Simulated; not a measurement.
Bond length: PBE against B3LYP (VWN5) for 8 species with O–Si bonds (Å; each level at its own relaxed geometries; where no basis is named, def2-TZVP; DFT functionals carry a dispersion term only where D3 is named).

| species | quantity | PBE |
|---|---|---|
| H8O2Si3 (SMILES O[Si](O)([SiH3])[SiH3]), singlet | mean O–Si bond | 1.674 |
| Cl2H4O2Si2 (SMILES O[Si@H](Cl)[Si@H](O)Cl), singlet | mean O–Si bond | 1.653 |
| [H7OSi2]+ (SMILES [SiH3][OH+][SiH3]), singlet | mean O–Si bond | 1.811 |
| H8O3Si3 (SMILES O[SiH](O)[Si@H](O)[SiH3]), singlet | mean O–Si bond | 1.674 |
| Si(OH)4 (SMILES O[Si](O)(O)O), singlet | mean O–Si bond | 1.649 |
| H4O3Si2 (SMILES O[SiH]1O[SiH2]O1), singlet | mean O–Si bond | 1.680 |
| SiCl3(OH), singlet | mean O–Si bond | 1.636 |
| H6O3Si2 (SMILES O[Si](O)(O)[SiH3]), singlet | mean O–Si bond | 1.659 |

**Question.** Predict the sign and size of the difference between PBE and B3LYP (VWN5) for these rows.

**Answer.** Over these rows PBE lies above B3LYP (VWN5) in 8 and below it in 0. Mean signed difference +0.013 Å (median +0.013), mean absolute 0.013 Å. Range: +0.009 ([H7OSi2]+ (SMILES [SiH3][OH+][SiH3]), singlet) to +0.014 (H8O3Si3 (SMILES O[SiH](O)[Si@H](O)[SiH3]), singlet); nearest: [H7OSi2]+ (SMILES [SiH3][OH+][SiH3]), singlet.

| species | quantity | PBE | B3LYP (VWN5) | PBE − B3LYP (VWN5) |
|---|---|---|---|---|
| H8O2Si3 (SMILES O[Si](O)([SiH3])[SiH3]), singlet | mean O–Si bond | 1.674 | 1.661 | +0.013 |
| Cl2H4O2Si2 (SMILES O[Si@H](Cl)[Si@H](O)Cl), singlet | mean O–Si bond | 1.653 | 1.640 | +0.013 |
| [H7OSi2]+ (SMILES [SiH3][OH+][SiH3]), singlet | mean O–Si bond | 1.811 | 1.802 | +0.009 |
| H8O3Si3 (SMILES O[SiH](O)[Si@H](O)[SiH3]), singlet | mean O–Si bond | 1.674 | 1.661 | +0.014 |
| Si(OH)4 (SMILES O[Si](O)(O)O), singlet | mean O–Si bond | 1.649 | 1.636 | +0.013 |
| H4O3Si2 (SMILES O[SiH]1O[SiH2]O1), singlet | mean O–Si bond | 1.680 | 1.666 | +0.013 |
| SiCl3(OH), singlet | mean O–Si bond | 1.636 | 1.622 | +0.014 |
| H6O3Si2 (SMILES O[Si](O)(O)[SiH3]), singlet | mean O–Si bond | 1.659 | 1.647 | +0.012 |

B3LYP (VWN5) is itself an approximate functional, so these are differences between two approximations. How the rows were picked: each rests on the lowest structure that B3LYP (VWN5) found for a species, here main-group singlets alone whose bonds of this kind lie within 0.06 Å of each other, and only if it has the bonds drawn (isomer and cluster sets apart). 8 such values of this class stand on points that pass the checks (modes over 15 cm⁻¹, clear bonding, no singlet with degenerate open orbitals and, where defined, T1 under 0.022 for singlets or 0.03 for open shells and <S²> within 0.1 of the pure value); species with a large T1 in CCSD(T) are not taken. For 8 of them PBE reaches like points (same bonds, angles within 12°, torsions within 30°, angle sums at three-coordinate atoms within 8°) that pass too. All of them are shown. Differences are taken before rounding.
